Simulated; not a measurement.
The numbers below are computed, except where a source is named.
Db XII, configuration [Rn] 5f8.

Level of theory: scalar-relativistic Kohn-Sham, PBE, spin-polarised, spherical densities, finite nucleus; open shells are filled with parallel spins first (spin-orbit coupling, left out, can overturn this in heavy ions); Fermi nuclear charge, rms radius 5.96 fm (estimated from 0.836 A^(1/3) + 0.57 fm) (a radial shooting solver on a logarithmic mesh with Libxc functionals).

Energy parts (hartree):
total: -39412.4279
kinetic: 49617.9540
electron-nucleus: -102052.9323
Hartree: 13617.4370
exchange-correlation: -594.8866

Orbitals (lengths in bohr, moments of r in powers of bohr):
1s down: occ. 1; eigenvalue (hartree) -5947.328; <1/r> 159.7
1s up: occ. 1; eigenvalue (hartree) -5947.328; <1/r> 159.7
2s up: occ. 1; eigenvalue (hartree) -1179.954; <1/r> 37.73
2s down: occ. 1; eigenvalue (hartree) -1179.952; <1/r> 37.73
2p up: occ. 3; eigenvalue (hartree) -926.5171; <1/r> 28.72
2p down: occ. 3; eigenvalue (hartree) -926.5148; <1/r> 28.72
3s up: occ. 1; eigenvalue (hartree) -315.9212; <1/r> 13.66
3s down: occ. 1; eigenvalue (hartree) -315.8687; <1/r> 13.66
3p up: occ. 3; eigenvalue (hartree) -247.5543; <1/r> 11.20
3p down: occ. 3; eigenvalue (hartree) -247.4970; <1/r> 11.20
3d up: occ. 5; eigenvalue (hartree) -200.1224; <1/r> 10.19
3d down: occ. 5; eigenvalue (hartree) -200.0765; <1/r> 10.19
4s up: occ. 1; eigenvalue (hartree) -92.19483; <1/r> 5.994
4s down: occ. 1; eigenvalue (hartree) -92.16208; <1/r> 5.992
4p up: occ. 3; eigenvalue (hartree) -69.97888; <1/r> 5.043
4p down: occ. 3; eigenvalue (hartree) -69.95215; <1/r> 5.042
4d up: occ. 5; eigenvalue (hartree) -51.89882; <1/r> 4.535
4d down: occ. 5; eigenvalue (hartree) -51.86811; <1/r> 4.536
4f up: occ. 7; eigenvalue (hartree) -34.25083; <1/r> 4.192
4f down: occ. 7; eigenvalue (hartree) -34.20105; <1/r> 4.193
5s up: occ. 1; eigenvalue (hartree) -27.83565; <1/r> 2.815
5s down: occ. 1; eigenvalue (hartree) -27.68730; <1/r> 2.824
5p up: occ. 3; eigenvalue (hartree) -20.53293; <1/r> 2.370
5p down: occ. 3; eigenvalue (hartree) -20.35051; <1/r> 2.376
5d up: occ. 5; eigenvalue (hartree) -14.06380; <1/r> 2.032
5d down: occ. 5; eigenvalue (hartree) -13.86664; <1/r> 2.035
6s up: occ. 1; eigenvalue (hartree) -9.68569; <1/r> 1.335
6s down: occ. 1; eigenvalue (hartree) -9.54848; <1/r> 1.323
5f up: occ. 7; eigenvalue (hartree) -7.95686; <1/r> 1.638
5f down: occ. 1; eigenvalue (hartree) -7.76676; <1/r> 1.632
6p up: occ. 3; eigenvalue (hartree) -7.48086; <1/r> 1.109
6p down: occ. 3; eigenvalue (hartree) -7.38658; <1/r> 1.097

The highest occupied level is 6p down at -201.00 eV. The spin density at the nucleus is -39.9 e/bohr^3 (1s 0.1, 2s -10.8, 3s -73.8, 4s 67.4, 5s -195.5, 6s 172.6). For comparison, the ionisation energy in NIST's Atomic Spectra Database is 221 eV (theoretical). In exact Kohn-Sham theory the highest level is minus the ionisation energy, but local and semilocal functionals leave it too shallow, through self-interaction and a potential that decays too fast; potentials with the right tail come closer. The electron density at the nucleus is 2.137e+07 e/bohr^3 (large components only).

The calculation behind this needed 0.31 s on one thread (processor not recorded).
